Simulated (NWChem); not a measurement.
System meant: AlH2OClF2; SMILES of its parts O.[F][Al]([F])[Cl]

Here is an NWChem input.

```
start job
memory heap 200 mb stack 900 mb global 1100 mb
geometry units angstroms noautosym nocenter noautoz
  Al     0.083247    -0.187095     0.163663
  F      1.648720    -0.775550    -0.046694
  F     -0.972882    -1.152382     1.054818
  Cl    -0.203647     1.896079     0.195209
  O     -0.543664    -0.902265    -1.573630
  H     -1.208934    -1.587469    -1.347015
  H      0.226559    -1.380916    -1.949248
end
basis spherical
  * library 6-31g*
end
dft
  xc m06-2x
  iterations 150
end
property
  shielding 5 1 2 4 5 6
end
task dft property
```

End of the output:

```
 Vector   32  Occ=0.000000D+00  E= 9.572225D-02
              MO Center= -1.2D-01, -6.0D-01, -4.7D-01, r^2= 7.0D+00
   Bfn.  Coefficient  Atom+Function         Bfn.  Coefficient  Atom+Function
  ----- ------------  ---------------      ----- ------------  ---------------
    11      0.944965  1 Al px                80     -0.524351  6 H  s
    82      0.523535  7 H  s                 13     -0.398416  1 Al pz
    71     -0.371387  5 O  px                24     -0.260281  2 F  s
    38      0.260770  3 F  s                 67     -0.233271  5 O  px
    57     -0.189456  4 Cl px                73      0.155850  5 O  pz

 center of mass
 --------------
 x =  -0.02757501 y =   0.11542203 z =   0.03048243

 moments of inertia (a.u.)
 ------------------
         888.593941490362          26.232012008870          25.260279376705
          26.232012008870         521.232632557434         -61.326126734846
          25.260279376705         -61.326126734846         920.799938045947

     Multipole analysis of the density
     ---------------------------------

     L   x y z        total         alpha         beta         nuclear
     -   - - -        -----         -----         ----         -------
     0   0 0 0     -0.000000    -29.000000    -29.000000     58.000000

     1   1 0 0     -0.415089      1.331574      1.331574     -3.078237
     1   0 1 0     -1.350561     -2.813709     -2.813709      4.276856
     1   0 0 1     -1.452012      0.564691      0.564691     -2.581394

     2   2 0 0    -31.905203    -83.187752    -83.187752    134.470300
     2   1 1 0      2.028021      5.752776      5.752776     -9.477531
     2   1 0 1      1.729155      5.143505      5.143505     -8.557856
     2   0 2 0    -29.510287   -175.233107   -175.233107    320.955927
     2   0 1 1      5.722314    -17.616855    -17.616855     40.956024
     2   0 0 2    -26.360223    -78.269765    -78.269765    130.179308

          -----------------------------------------
          Chemical Shielding Tensors (GIAO, in ppm)
          -----------------------------------------

 ------------------------------------------------------------------------
  xm06: d2 not coded                    0
 ------------------------------------------------------------------------
 ------------------------------------------------------------------------
  current input line :
    22: task dft property
 ------------------------------------------------------------------------
 ------------------------------------------------------------------------
 This error has not yet been assigned to a category
 ------------------------------------------------------------------------
 For more information see the NWChem manual at https://nwchemgit.github.io

0: xm06: d2 not coded:Received an Error in Communication
```

Question: Find the fault in this run and fix the input.

Answer: The program stopped with an error. Cause: this functional's second derivatives, which shieldings need, aren't coded here; the fix takes a hybrid GGA instead. This input runs:
```
start job
memory heap 200 mb stack 900 mb global 1100 mb
geometry units angstroms noautosym nocenter noautoz
  Al     0.083247    -0.187095     0.163663
  F      1.648720    -0.775550    -0.046694
  F     -0.972882    -1.152382     1.054818
  Cl    -0.203647     1.896079     0.195209
  O     -0.543664    -0.902265    -1.573630
  H     -1.208934    -1.587469    -1.347015
  H      0.226559    -1.380916    -1.949248
end
basis spherical
  Al library 6-31g*
  F library 6-31g*
  Cl library 6-31g*
  O library 6-31g*
  H library 6-31g*
end
dft
  xc pbe0
  iterations 150
end
property
  shielding 5 1 2 4 5 6
end
task dft property
```
It converges to -978.41244 Ha (PBE0/6-31G* (spherical d), GIAO).
